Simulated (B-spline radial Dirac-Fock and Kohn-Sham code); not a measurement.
**Magnetic form factor of the 4d shell of Rf⁶¹⁺**

System: the Rf⁶¹⁺ ion in the configuration [Kr] 4d7 (predicted ground configuration).

Level of theory: Dirac-Fock orbitals of the configuration average with a finite nucleus; an atomic code on a B-spline grid. ⟨j_K⟩ is the integral of the 4d radial density with the spherical Bessel function j_K(4πsr), s = sin θ/λ.

```
s (Å⁻¹)    ⟨j0⟩    ⟨j2⟩    ⟨j4⟩
      0  1.0000  0.0000  0.0000
   0.04  0.9991  0.0004  0.0000
   0.05  0.9985  0.0006  0.0000
   0.07  0.9971  0.0011  0.0000
   0.08  0.9963  0.0015  0.0000
   0.11  0.9930  0.0028  0.0000
   0.14  0.9886  0.0045  0.0000
   0.18  0.9812  0.0075  0.0000
   0.22  0.9721  0.0111  0.0000
   0.29  0.9520  0.0190  0.0001
   0.37  0.9228  0.0304  0.0003
   0.47  0.8781  0.0476  0.0009
    0.6  0.8082  0.0737  0.0022
   0.77  0.7019  0.1115  0.0056
   0.98  0.5584  0.1580  0.0131
   1.26  0.3701  0.2078  0.0298
```

Radial moments of the shell: ⟨r²⟩ = 0.07918, ⟨r⁴⟩ = 0.009158, ⟨r⁶⟩ = 0.001385 in powers of bohr.

Values without a named source are computed, but for edge energies of neutral atoms, which are taken from tables.
